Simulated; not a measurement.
Input:

Input:
```yaml
crystal:
  periodic: [false, false, false]
  atoms:
    - {symbol: C, position_ang: [1.49283847, 0.11803120, 0.55134312]}
    - {symbol: C, position_ang: [1.16184014, 0.76198898, -0.60934125]}
    - {symbol: O, position_ang: [-0.14198325, 0.55123844, -0.92403923]}
    - {symbol: C, position_ang: [-0.68484165, -0.25804537, 0.06303390]}
    - {symbol: C, position_ang: [0.33068342, -0.53717572, 0.99505878]}
    - {symbol: C, position_ang: [-2.00189838, -0.62259058, -0.01985084]}
    - {symbol: H, position_ang: [2.46199795, 0.12242251, 1.02121487]}
    - {symbol: H, position_ang: [1.72123633, 1.37892661, -1.29021849]}
    - {symbol: H, position_ang: [0.21271719, -1.14361675, 1.87678564]}
    - {symbol: H, position_ang: [-2.61878457, -0.28921796, -0.83986148]}
    - {symbol: H, position_ang: [-2.43303289, -1.25167297, 0.74293099]}
basis:
  gaussian:
    orbitals: def2-TZVPD
hamiltonian:
  xc: {name: BHLYP}
magnetization: {spin_polarized: true, initial_magnetization: 1}
output: {forces: true}
```

Problem. Predict the final energy.

Solution. -268.64424 Eh (BHLYP/def2-TZVPD). The basis has 270 functions.

It need not be the lowest isomer of its formula.
